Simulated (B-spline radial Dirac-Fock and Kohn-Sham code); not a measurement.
The K-LL Auger spectrum of Bk⁴¹⁺

System: Bk⁴¹⁺, [Kr] 4d10 4f10.

Model: multi-electron Dirac-Fock with separately optimised hole states, Breit and Lamb-shift corrections added in first order. Program: a radial atomic solver. The two-hole levels come from diagonalising the Coulomb interaction among the jj configurations; intensities are independent-particle Coulomb rates. Kinetic energies are from the vacuum level. The model has no electron correlation. Open outer shells are spectators and are not coupled to the holes. The rates lack the Breit term, which in heavy atoms raises K-L1L1 and K-L1L2. Labels follow the leading weight; the literature often keeps the label of the LS limit.

```
kinetic energy (eV)  J  leading jj holes (weight)  leading LS term (weight)
            79031.9  0                L1L1 (1.00)                ¹S0 (1.00)
            79923.2  1                L1L2 (1.00)                ³P1 (0.65)
            79981.1  0                L1L2 (1.00)                ³P0 (1.00)
            80702.9  0                L2L2 (1.00)                ³P0 (0.66)
            84853.4  1                L1L3 (1.00)                ¹P1 (0.65)
            84971.3  2                L1L3 (1.00)                ³P2 (1.00)
            85737.1  2                L2L3 (1.00)                ¹D2 (0.67)
            85770.8  1                L2L3 (1.00)                ³P1 (1.00)
            90664.0  0                L3L3 (1.00)                ¹S0 (0.66)
            90734.1  2                L3L3 (1.00)                ³P2 (0.67)
```

The intensity is shared as follows: 85737.1 eV 28.9 %, 79923.2 eV 25.0 %, 79031.9 eV 17.1 %, 84853.4 eV 10.1 %, 90734.1 eV 7.7 %, 79981.1 eV 4.8 %, 84971.3 eV 3.2 %, 80702.9 eV 2.3 %, 90664.0 eV 0.7 %, 85770.8 eV 0.2 %.

The strongest line, by its leading LS label ¹D2, lies at 85737.1 eV. The mean weight of the leading component is 1.00 in jj and 0.80 in LS coupling, so jj labels describe these levels better.

Values without a named source are computed, but for edge energies of neutral atoms, which are taken from tables.
